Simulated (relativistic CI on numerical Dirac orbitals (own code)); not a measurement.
Method of calculation: Dirac-Coulomb-Breit CI, separate exchange-only KLI orbitals for each configuration, a model potential for QED, valence Slater integrals scaled by 0.85, P86 correlation energy added to each configuration (own radial code, finite nucleus).

CI space (outside the closed core [Rn]): 5f⁷7s², 5f⁶7s²6d, 5f⁶7s²7p, 5f⁶7s²8p, 5f⁶7s²9s, 5f⁶7s²8s, 5f⁸8s, 5f⁷8s², 5f⁹. Levels of other configurations are missing.

For a near-neutral ion this model can misplace configurations by up to about 10,000 cm⁻¹ (more where the count of f electrons changes) and terms by 10 to 25 % of their spread. Rates follow the energies as ν³ (E1, M1) or ν⁵ (E2), so they and the lifetimes can be off by large factors. The fine structure of a lone outer electron comes out too small, for d and f at times inverted, and misplaced configurations move strength between like terms. 2 of the 16 excited levels that our extract of the measured tables holds in this range could be paired (the sources list more); they are missed by 9698 cm⁻¹ on average and 9801 at most, and levels without a partner can miss by more.

Outline of the computed level scheme of Am I. Lowest level of each configuration: 5f⁷7s² ⁸S°7/2 at 0.0000 eV; 5f⁶7s²6d ⁸H3/2 at 0.1831 eV; 5f⁶7s²7p ⁶F°1/2 at 1.4730 eV.

Some strong electric-dipole decays among the lowest 45 levels: 5f⁶7s²7p ⁶F°1/2 → 5f⁶7s²6d ⁸H3/2 (1.2e+07 s⁻¹); 5f⁶7s²7p ⁸G°3/2 → 5f⁶7s²6d ⁸H5/2 (9.9e+06 s⁻¹); 5f⁶7s²7p ⁸G°5/2 → 5f⁶7s²6d ⁸H7/2 (9.5e+06 s⁻¹); 5f⁶7s²7p ⁶D°1/2 → 5f⁶7s²6d ⁶P3/2 (6.0e+06 s⁻¹); 5f⁶7s²7p ⁶D°1/2 → 5f⁶7s²6d ⁸H3/2 (3.3e+06 s⁻¹); 5f⁶7s²7p ⁶D°3/2 → 5f⁶7s²6d ⁸H5/2 (3.2e+06 s⁻¹); 5f⁶7s²7p ⁸G°5/2 → 5f⁶7s²6d ⁸H5/2 (2.8e+06 s⁻¹); 5f⁶7s²7p ⁸G°3/2 → 5f⁶7s²6d ⁶P3/2 (2.3e+06 s⁻¹).

Rates of lines that live on the mixing of spin multiplicities can be off by large factors.

LS names give the leading component of a level, which can be under half, so a name can repeat, a term be missing and a line seem to break the LS rules.

Time and hardware: the run behind this took 12 s (wall time) on one thread (processor not recorded).
